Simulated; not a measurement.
Input for Y2(mu-F)2(F)4 (F6Y2), SMILES [F][Y]([F])[F].[F][Y]([F])[F] (of the two monomers; the molecule is their bridged dimer), neutral, multiplicity 1, PBE-D3(BJ)/def2-SVP.

Input:
```yaml
crystal:
  periodic: [false, false, false]
  atoms:
    - {symbol: Y, position_ang: [0.00000000, 0.00000000, 1.75960980]}
    - {symbol: Y, position_ang: [0.00000000, 0.00000000, -1.75960980]}
    - {symbol: F, position_ang: [-1.31257404, 0.00000000, 0.00000000]}
    - {symbol: F, position_ang: [0.00000000, 1.70465149, 2.79377043]}
    - {symbol: F, position_ang: [0.00000000, -1.70465149, 2.79377043]}
    - {symbol: F, position_ang: [1.31257404, 0.00000000, 0.00000000]}
    - {symbol: F, position_ang: [0.00000000, 1.70465149, -2.79377043]}
    - {symbol: F, position_ang: [0.00000000, -1.70465149, -2.79377043]}
basis:
  gaussian:
    orbitals: def2-SVP
hamiltonian:
  xc: pbe
  dispersion: d3bj
relax: {f_tol: 0.002, max_steps: 200}
```

Output:

```
WARN dft: RAYON_NUM_THREADS=2 ignored (pool sized by the plan → 2); use --threads N
Functional definition: PBE
integrals: 0.10 GiB planned
1466 factors; their error is unknown
mean field: 0.50 GiB planned
mean field evaluation 1: about -18363.5133 eV, gradient 9.0e1 eV
mean field evaluation 2: about -18212.1724 eV, gradient 3.2e2 eV
mean field evaluation 4: about -18374.9930 eV, gradient 2.7e1 eV
mean field evaluation 8: about -18376.1705 eV, gradient 1.6e-1 eV
mean field evaluation 16: about -18376.1047 eV, gradient 3.2e-5 eV
mean field -18376.10470781 eV, -675.3093922407 hartree, gradient 6.4e-6 eV, S^2 0.000000; 0 other end points of the search recorded, 0 dependent functions left out
the calculation of the forces begins
reference -18376.10478800 eV, -675.3093951880 hartree; 38, 38 occupied and 108, 108 virtual orbitals, 1466 factors
relax step   1: F+E_penalty+E_count = -18376.24775512 eV  Δ(F+E_penalty+E_count) = +0.000e0 eV  max|allowed force component| = 8.848e-2 eV/Å  Δτ_max = 0.0000 Å  (28 SCF iters, accepted)
these checks for a lower state are left out or cut short: starts, cluster_reference, orbital_swaps, neighbouring_geometries, increment
integrals: 0.10 GiB planned
1466 factors; their error is unknown
mean field: 0.50 GiB planned
mean field -18376.10288607 eV, -675.3093252933 hartree, gradient 2.1e-5 eV, S^2 0.000000; 0 other end points of the search recorded, 0 dependent functions left out
the calculation of the forces begins
reference -18376.10296637 eV, -675.3093282443 hartree; 38, 38 occupied and 108, 108 virtual orbitals, 1466 factors
relax step   2: F+E_penalty+E_count = -18376.24632783 eV  Δ(F+E_penalty+E_count) = +1.427e-3 eV  max|allowed force component| = 1.388e-1 eV/Å  Δτ_max = 0.0306 Å  (27 SCF iters, rejected (line search))
these checks for a lower state are left out or cut short: starts, cluster_reference, orbital_swaps, neighbouring_geometries, increment
integrals: 0.10 GiB planned
1466 factors; their error is unknown
mean field: 0.50 GiB planned
mean field evaluation 32: about -18376.1064 eV, gradient 2.0e-5 eV
mean field -18376.10642423 eV, -675.3094553183 hartree, gradient 2.0e-5 eV, S^2 0.000000; 0 other end points of the search recorded, 0 dependent functions left out
the calculation of the forces begins
reference -18376.10650449 eV, -675.3094582677 hartree; 38, 38 occupied and 108, 108 virtual orbitals, 1466 factors
relax step   3: F+E_penalty+E_count = -18376.24954245 eV  Δ(F+E_penalty+E_count) = -1.787e-3 eV  max|allowed force component| = 8.121e-3 eV/Å  Δτ_max = 0.0134 Å  (28 SCF iters, accepted)
these checks for a lower state are left out or cut short: starts, cluster_reference, orbital_swaps, neighbouring_geometries, increment
integrals: 0.10 GiB planned
1466 factors; their error is unknown
mean field: 0.50 GiB planned
mean field -18376.10649673 eV, -675.3094579826 hartree, gradient 2.1e-5 eV, S^2 0.000000; 0 other end points of the search recorded, 0 dependent functions left out
the calculation of the forces begins
reference -18376.10657699 eV, -675.3094609320 hartree; 38, 38 occupied and 108, 108 virtual orbitals, 1466 factors
relax step   4: F+E_penalty+E_count = -18376.24959987 eV  Δ(F+E_penalty+E_count) = -5.742e-5 eV  max|allowed force component| = 3.601e-3 eV/Å  Δτ_max = 0.0022 Å  (23 SCF iters, accepted)
these checks for a lower state are left out or cut short: starts, cluster_reference, orbital_swaps, neighbouring_geometries, increment
integrals: 0.10 GiB planned
1466 factors; their error is unknown
mean field: 0.50 GiB planned
mean field -18376.10658603 eV, -675.3094612643 hartree, gradient 7.0e-6 eV, S^2 0.000000; 0 other end points of the search recorded, 0 dependent functions left out
the calculation of the forces begins
reference -18376.10666629 eV, -675.3094642136 hartree; 38, 38 occupied and 108, 108 virtual orbitals, 1466 factors
relax step   5: F+E_penalty+E_count = -18376.24964132 eV  Δ(F+E_penalty+E_count) = -4.145e-5 eV  max|allowed force component| = 3.231e-3 eV/Å  Δτ_max = 0.0041 Å  (24 SCF iters, accepted)
these checks for a lower state are left out or cut short: starts, cluster_reference, orbital_swaps, neighbouring_geometries, increment
integrals: 0.10 GiB planned
1466 factors; their error is unknown
mean field: 0.50 GiB planned
mean field -18376.10658794 eV, -675.3094613345 hartree, gradient 3.1e-5 eV, S^2 0.000000; 0 other end points of the search recorded, 0 dependent functions left out
the calculation of the forces begins
reference -18376.10666820 eV, -675.3094642837 hartree; 38, 38 occupied and 108, 108 virtual orbitals, 1466 factors
relax step   6: F+E_penalty+E_count = -18376.24964162 eV  Δ(F+E_penalty+E_count) = -3.010e-7 eV  max|allowed force component| = 3.220e-3 eV/Å  Δτ_max = 0.0004 Å  (20 SCF iters, accepted)
these checks for a lower state are left out or cut short: starts, cluster_reference, orbital_swaps, neighbouring_geometries, increment
integrals: 0.10 GiB planned
1466 factors; their error is unknown
mean field: 0.50 GiB planned
mean field -18376.10658911 eV, -675.3094613774 hartree, gradient 1.2e-5 eV, S^2 0.000000; 0 other end points of the search recorded, 0 dependent functions left out
the calculation of the forces begins
reference -18376.10666937 eV, -675.3094643267 hartree; 38, 38 occupied and 108, 108 virtual orbitals, 1466 factors
relax step   7: F+E_penalty+E_count = -18376.24964211 eV  Δ(F+E_penalty+E_count) = -4.921e-7 eV  max|allowed force component| = 2.240e-6 eV/Å  Δτ_max = 0.0001 Å  (19 SCF iters, accepted)
integrals: 0.10 GiB planned
1466 factors; their error is unknown
mean field: 0.50 GiB planned
mean field evaluation 64: about -18374.9715 eV, gradient 2.8e1 eV
mean field -18376.10658911 eV, -675.3094613774 hartree, gradient 1.6e-5 eV, S^2 0.000000; 1 other end points of the search recorded, 0 dependent functions left out
the calculation of the forces begins
reference -18376.10666937 eV, -675.3094643267 hartree; 38, 38 occupied and 108, 108 virtual orbitals, 1466 factors
Total energy: -18376.24972236 eV, -675.3147214275 hartree
Atom 0 at     0.000000    -0.000000     1.752196 Å, force     0.000000     0.000000    -0.000001 eV/Å
Atom 1 at     0.000000     0.000000    -1.752196 Å, force     0.000000    -0.000000     0.000001 eV/Å
Atom 2 at    -1.325718     0.000000    -0.000000 Å, force    -0.000000     0.000000    -0.000000 eV/Å
Atom 3 at    -0.000000     1.697831     2.798315 Å, force    -0.000000    -0.000001    -0.000002 eV/Å
Atom 4 at     0.000000    -1.697831     2.798315 Å, force    -0.000000     0.000001    -0.000002 eV/Å
Atom 5 at     1.325718    -0.000000     0.000000 Å, force     0.000000     0.000000    -0.000000 eV/Å
Atom 6 at     0.000000     1.697831    -2.798315 Å, force    -0.000000    -0.000001     0.000002 eV/Å
Atom 7 at    -0.000000    -1.697831    -2.798315 Å, force    -0.000000     0.000001     0.000002 eV/Å
Dipole moment:     0.000000    -0.000000    -0.000000 e Å
```

Self-consistency was reached.

Cost: roughly 50 core-seconds.
